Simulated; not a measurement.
Program: an electronic-structure code.

The input (input.yaml):

```yaml
crystal:
  periodic: [false, false, false]
  atoms:
    - { symbol: C, position_ang: [-2.708775, -0.735524, -0.134934] }
    - { symbol: Al, position_ang: [-0.929782, -0.478998, 0.697318] }
    - { symbol: C, position_ang: [0.744154, -0.881306, -0.295631] }
    - { symbol: S, position_ang: [0.931895, 0.931869, -0.977304] }
    - { symbol: Al, position_ang: [2.79489, 1.827203, -0.073893] }
    - { symbol: H, position_ang: [-2.904279, -1.788807, -0.327141] }
    - { symbol: H, position_ang: [-2.764545, -0.220946, -1.091099] }
    - { symbol: H, position_ang: [-3.507758, -0.358469, 0.495749] }
    - { symbol: H, position_ang: [-0.72267, 0.079988, 2.187933] }
    - { symbol: H, position_ang: [0.691415, -1.513734, -1.167364] }
    - { symbol: H, position_ang: [1.618922, -1.129409, 0.287162] }
    - { symbol: H, position_ang: [3.689505, 0.887447, 0.848449] }
    - { symbol: H, position_ang: [3.087326, 3.345887, -0.434443] }
magnetization:
  spin_polarized: true
  initial_magnetization: 1
basis:
  gaussian: { orbitals: "6-31G" }
hamiltonian:
  xc: hf
neb:
  order_check: false
  images: 2
  f_tol: 0.05
  max_iterations: 8
  initial_path: idpp
  climbing: false
  final_atoms:
    - { symbol: C, position_ang: [-2.70727146, -0.76559188, -0.11452948] }
    - { symbol: Al, position_ang: [-0.90618764, -0.55297408, 0.6812338] }
    - { symbol: C, position_ang: [0.73671679, -0.82101454, -0.40415778] }
    - { symbol: S, position_ang: [0.88255688, 1.05596932, -0.89578024] }
    - { symbol: Al, position_ang: [2.78468321, 1.86463572, 0.00784368] }
    - { symbol: H, position_ang: [-3.48343404, -0.34951719, 0.52006239] }
    - { symbol: H, position_ang: [-2.93947669, -1.81729801, -0.27429807] }
    - { symbol: H, position_ang: [-2.76311051, -0.27467792, -1.08265633] }
    - { symbol: H, position_ang: [-0.65698773, -0.15264499, 2.21502068] }
    - { symbol: H, position_ang: [0.6577398, -1.35971704, -1.33490169] }
    - { symbol: H, position_ang: [1.6342192, -1.11749976, 0.11827421] }
    - { symbol: H, position_ang: [3.73102775, 0.83863003, 0.77344883] }
    - { symbol: H, position_ang: [3.04982243, 3.41690133, -0.19475801] }
```

Launched with:

```bash
$ dft run input.yaml --threads 1 --pin off --max-ram 2048MiB --backend cpu --events-out ev --progress --plain --runs-dir out
```

**Question.** Does this input run?

**Answer.** The program refused the input.

```
Error: a molecule whose nuclei and cores have a total charge of 62 cannot have a net charge of 0 together with 1 unpaired electrons
```

Run time: the run behind this (13 atoms in its input) lasted 0.06 s of wall time on one thread of AMD EPYC 7R43 (Zen 3). The host was shared with other jobs. The program was a development build.
